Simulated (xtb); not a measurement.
xtb input (GFN2-xTB):

```bash
xtb mol.xyz --gfn 2 --sp --chrg 0 --uhf 0
```
mol.xyz:
```
3

Ti    -0.06250553    -0.34995921    -0.15182726
O      1.12299645     0.66889612    -0.65082988
O     -0.95110625     0.29349171     1.06835486
```

End of the output:

```
         :::::::::::::::::::::::::::::::::::::::::::::::::::::
         ::                     SUMMARY                     ::
         :::::::::::::::::::::::::::::::::::::::::::::::::::::
         :: total energy              -9.647603331997 Eh    ::
         :: gradient norm              0.012398741149 Eh/a0 ::
         :: HOMO-LUMO gap              1.706180030711 eV    ::
         ::.................................................::
         :: SCC energy                -9.695993443813 Eh    ::
         :: -> isotropic ES            0.089010992312 Eh    ::
         :: -> anisotropic ES          0.014420924353 Eh    ::
         :: -> anisotropic XC         -0.004511217751 Eh    ::
         :: -> dispersion             -0.001113508102 Eh    ::
         :: repulsion energy           0.048390111816 Eh    ::
         :: add. restraining           0.000000000000 Eh    ::
         :: total charge              -0.000000000000 e     ::
         :::::::::::::::::::::::::::::::::::::::::::::::::::::

           -------------------------------------------------
          |                Property Printout                |
           -------------------------------------------------

    * Orbital Energies and Occupations

         #    Occupation            Energy/Eh            Energy/eV
      -------------------------------------------------------------
         1        2.0000           -0.7095331             -19.3074
         2        2.0000           -0.6491116             -17.6632
         3        2.0000           -0.4890126             -13.3067
         4        2.0000           -0.4577440             -12.4558
         5        2.0000           -0.4481124             -12.1938
         6        2.0000           -0.4304866             -11.7141
         7        2.0000           -0.4281734             -11.6512
         8        2.0000           -0.4188777             -11.3982 (HOMO)
         9                         -0.3561768              -9.6921 (LUMO)
        10                         -0.3128280              -8.5125
        11                         -0.2921043              -7.9486
        12                         -0.2724341              -7.4133
        13                         -0.2041037              -5.5539
        14                         -0.0969907              -2.6393
Note: The following floating-point exceptions are signalling: IEEE_DENORMAL
normal termination of xtb
        15                         -0.0565676              -1.5393
        16                          0.2776694               7.5558
        17                          0.3716393              10.1128
      -------------------------------------------------------------
                  HL-Gap            0.0627010 Eh            1.7062 eV
             Fermi-level           -0.3875273 Eh          -10.5452 eV

     #   Z          covCN         q      C6AA      α(0)
     1  22 Ti       1.454     1.039   201.598    34.764
     2   8 O        0.727    -0.519    24.286     6.604
     3   8 O        0.727    -0.519    24.286     6.604

 Mol. C6AA /au·bohr⁶  :        546.253695
 Mol. C8AA /au·bohr⁸  :      37982.274619
 Mol. α(0) /au        :         47.971310

Wiberg/Mayer (AO) data.
largest (>0.10) Wiberg bond orders for each atom

 ---------------------------------------------------------------------------
     #   Z sym  total        # sym  WBO       # sym  WBO       # sym  WBO
 ---------------------------------------------------------------------------
     1  22 Ti   4.174 --     2 O    2.087     3 O    2.087
     2   8 O    2.254 --     1 Ti   2.087     3 O    0.167
     3   8 O    2.254 --     1 Ti   2.087     2 O    0.167
 ---------------------------------------------------------------------------

Topologies differ in total number of bonds
Writing topology from bond orders to xtbtopo.mol

molecular dipole:
                 x           y           z       tot (Debye)
 q only:       -0.291      -1.632      -0.708
   full:       -0.546      -3.056      -1.326       8.580
molecular quadrupole (traceless):
                xx          xy          yy          xz          yz          zz
 q only:       -2.327      -1.192       2.875       4.914       0.635      -0.548
  q+dip:       -3.534      -0.836       4.709       5.586       1.836      -1.175
   full:       -3.919      -1.598       4.987       7.490       1.435      -1.067

           -------------------------------------------------
          | TOTAL ENERGY               -9.647603331997 Eh   |
          | GRADIENT NORM               0.012398741149 Eh/α |
          | HOMO-LUMO GAP               1.706180030711 eV   |
           -------------------------------------------------

------------------------------------------------------------------------
------------------------------------------------------------------------
 total:
 SCF:
```
